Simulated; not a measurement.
Sg2+, 104 electrons, occupied as [Rn] 5f13.5 6d3 7s1.5 (fractional occupations, a model configuration). Method: scalar-relativistic Kohn-Sham, r2SCAN, spin-unpolarised, spherical densities, finite nucleus; meta-GGA in the generalised Kohn-Sham scheme; Fermi nuclear charge, rms radius 5.97 fm (estimated from 0.836 A^(1/3) + 0.57 fm); computed with a radial shooting solver on a logarithmic mesh with Libxc functionals.

Normalised radial functions P(r) = r R(r), r in bohr:

r              5p       6s       6d
0.002239   0.0357   0.1614   0.0002
0.002606   0.0449   0.1672   0.0002
0.003034   0.0562   0.1712   0.0003
0.003561   0.0710   0.1724   0.0005
0.004145   0.0883   0.1701   0.0007
0.004826   0.1093   0.1635   0.0011
0.005663   0.1362   0.1508   0.0016
0.006593   0.1666   0.1323   0.0024
0.007737   0.2042   0.1052   0.0036
0.009007   0.2452   0.0716   0.0052
0.01049    0.2907   0.0303   0.0075
0.0123     0.3421  -0.0206   0.0110
0.01432    0.3915  -0.0741   0.0157
0.01668    0.4374  -0.1292   0.0222
0.01957    0.4755  -0.1833   0.0315
0.02278    0.4936  -0.2241   0.0432
0.02652    0.4847  -0.2461   0.0582
0.03112    0.4349  -0.2399   0.0779
0.03623    0.3402  -0.1987   0.1000
0.04252    0.1859  -0.1152   0.1258
0.0495    -0.0077  -0.0026   0.1502
0.05763   -0.2295   0.1276   0.1708
0.06762   -0.4573   0.2555   0.1824
0.07873   -0.6189   0.3334   0.1771
0.09165   -0.6729   0.3349   0.1494
0.1076    -0.5653   0.2317   0.0919
0.1252    -0.2936   0.0422   0.0119
0.1469     0.1275  -0.2036  -0.0881
0.1711     0.5550  -0.4004  -0.1785
0.1991     0.8699  -0.4735  -0.2387
0.2337     0.9345  -0.3552  -0.2420
0.272      0.6705  -0.0689  -0.1734
0.3167     0.1277   0.2934  -0.0409
0.3717    -0.5852   0.5962   0.1351
0.4327    -1.1884   0.6643   0.2867
0.5037    -1.5435   0.4566   0.3705
0.5911    -1.5717  -0.0028   0.3458
0.6881    -1.3260  -0.5172   0.2097
0.8075    -0.9311  -0.9564  -0.0212
0.9401    -0.5672  -1.1622  -0.2741
1.094     -0.2953  -1.1420  -0.5083
1.284     -0.1242  -0.9402  -0.6908
1.495     -0.0454  -0.6737  -0.7814
1.741     -0.0136  -0.4194  -0.7897
2.043     -0.0030  -0.2178  -0.7244
2.378     -0.0005  -0.0999  -0.6139
2.768     -0.0001  -0.0388  -0.4794
3.249     0.0000  -0.0118  -0.3357
3.782     0.0000  -0.0030  -0.2154
4.438     0.0000  -0.0006  -0.1188
5.167     0.0000  -0.0001  -0.0586
6.015     0.0000  0.0000  -0.0247
7.058     0.0000  0.0000  -0.0082
8.217     0.0000  0.0000  -0.0024

5p: eigenvalue -401.34 eV, 3 radial nodes at r = 0.0492, 0.140, 0.326 bohr, <r> = 0.580 bohr, 90 % of the charge inside 0.821 bohr. 6s: eigenvalue -113.74 eV, 5 radial nodes at r = 0.0116, 0.0497, 0.129, 0.280, 0.591 bohr, <r> = 1.08 bohr, 90 % of the charge inside 1.53 bohr. 6d: eigenvalue -21.534 eV, 3 radial nodes at r = 0.128, 0.329, 0.797 bohr, <r> = 1.99 bohr, 90 % of the charge inside 3.00 bohr.

Cost: the run behind this took 0.19 s of wall time on one thread (processor not recorded).
